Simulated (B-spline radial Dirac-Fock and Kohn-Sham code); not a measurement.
# Fr: non-radiative channels of the 3p1/2 vacancy

System: the free francium atom in the configuration 1s2 2s2 2p6 3s2 3p6 3d10 4s2 4p6 4d10 4f14 5s2 5p6 5d10 6s2 6p6 7s1.

Model: a relativistic independent-particle model: LDA orbitals of the hole state, radiative multipoles to third order, Auger rates from the Coulomb interaction with a continuum orbital, Dirac-Fock energies. Program: a B-spline atomic structure program. Kinetic energies are configuration averages from the vacuum level; the two-hole energies are estimated from single-hole states.

| transition | kinetic energy (eV) | width (meV) | share (%) |
| --- | --- | --- | --- |
| M2-M4N2 | 130.6 | 817 | 5.8 |
| M2-M5N2 | 265.2 | 911 | 6.5 |
| M2-M4N3 | 301.6 | 664 | 4.7 |
| M2-M3N6 | 353.4 | 484 | 3.5 |
| M2-M3N7 | 361.9 | 416 | 3.0 |
| M2-M4N4 | 540.5 | 285 | 2.0 |
| M2-M4N5 | 571.0 | 396 | 2.8 |
| M2-M4N6 | 886.7 | 2550 | 18.3 |
| M2-M4N7 | 892.8 | 3990 | 28.5 |
| M2-N2N5 | 2699.9 | 229 | 1.6 |

Coster-Kronig rates are the weakest part of this model and often come out 1.5 to 2.5 times too large. The listed channels hold 77 % of the non-radiative rate. Summed by principal shells, of 14.0 eV in all: MMN 80.7 %, MNN 9.0 %, MMO 7.0 %, MNO 2.0 %, MMP 0.8 %, MNP 0.2 %.

Values without a named source are computed, but for edge energies of neutral atoms, which are taken from tables.
